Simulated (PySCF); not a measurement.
Two species compared at the same levels of theory.

First species: C₉H₉N.
SMILES: `N#CCC1=C[C@@H]2C=C[C@H]1C2`

Second species: C9H9N.
SMILES: `C#C/C(C#N)=C\CC(=C)C`

Levels: wB97X-D/def2-SVPD for HOMO energy, LUMO energy, HOMO–LUMO gap and static isotropic polarisability; TDDFT wB97X-D/def2-SVPD for lowest singlet excitation; TDA wB97X-D/def2-SVPD for lowest triplet excitation (Tamm–Dancoff); ΔSCF wB97X-D/def2-SVPD for vertical ionisation energy. Geometries: PBE0-D3(BJ)/def2-SVP. Each species is one conformer at its optimised geometry, gas phase, non-relativistic unless stated; the electronic structure was computed with PySCF and density fitting.

Dipoles, sizes and rotational constants follow the conformer. The torsions of the flexible species, by atom-mapped SMILES:
- `[CH:1]#[C:2]/[C:3]([C:4]#[N:5])=[CH:6]\[CH2:7][C:8](=[CH2:9])[CH3:10]`: C3–C6–C7–C8 111°, C6–C7–C8–C9 112°

The conformers of `N#CCC1=C[C@@H]2C=C[C@H]1C2` aren't listed.

Values for the first species:

```
HOMO energy                              : -8.67 eV
LUMO energy                              : 1.06 eV
HOMO–LUMO gap                            : 9.73 eV
Lowest singlet excitation                : 5.22 eV
Lowest triplet excitation (Tamm–Dancoff) : 3.63 eV
Static isotropic polarisability          : 97.7 au
Vertical ionisation energy               : 8.76 eV
```

Estimate the same properties for the second species, and the change in each.

| property | first | second | second less first |
| --- | --- | --- | --- |
| HOMO energy | -8.67 eV | -9.32 eV | -0.65 eV |
| LUMO energy | 1.06 eV | -0.38 eV | -1.44 eV |
| HOMO–LUMO gap | 9.73 eV | 8.94 eV | -0.79 eV |
| lowest singlet excitation | 5.22 eV | 5.20 eV | -0.02 eV |
| lowest triplet excitation (Tamm–Dancoff) | 3.63 eV | 3.17 eV | -0.46 eV |
| static isotropic polarisability | 97.7 au | 115.2 au | +17.5 au |
| vertical ionisation energy | 8.76 eV | 9.40 eV | +0.64 eV |

On the first: The vertical singlet–triplet gap S1 − T1 is 1.59 eV (TDDFT singlet less Tamm–Dancoff triplet; S1: HOMO→LUMO, weight 0.98; T1: HOMO→LUMO, weight 0.85). No computed singlet falls in the visible range (750 to 380 nm, 1.65 to 3.26 eV); S1 lies 1.96 eV above its blue end.

On the second: The ΔSCF ionisation energy exceeds −ε(HOMO) by 0.08 eV with wB97X-D. The 10 singlets span 5.20 to 7.42 eV, and their oscillator strengths add up to 1.00.

Run times: of two timed runs behind this (TDDFT wB97X-D/def2-SVPD; inputs of 19 atoms), the shorter took 5.8 min of wall time and the longer 7.3 min, on one thread (processor not recorded).
